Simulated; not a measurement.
Pu2+, 92 electrons, occupied as [Rn] 5f6. Method: Dirac Kohn-Sham, HCTH/407, spin-unpolarised, spherical densities, point nucleus; open shells fill j = l - 1/2 first; computed with a radial shooting solver on a logarithmic mesh with Libxc functionals.

X-ray form factor f0, the Fourier transform of the density (f0(0) = 92):

sin(theta)/lambda (1/angstrom),f0 (electrons)
0.05,90.985
0.1,88.174
0.15,84.141
0.2,79.537
0.25,74.879
0.3,70.476
0.4,62.837
0.5,56.608
0.6,51.371
0.8,42.922
1,36.487
1.25,30.274
1.5,25.309
2,18.359

Cost: the run behind this took 0.3 s on one thread (processor not recorded).
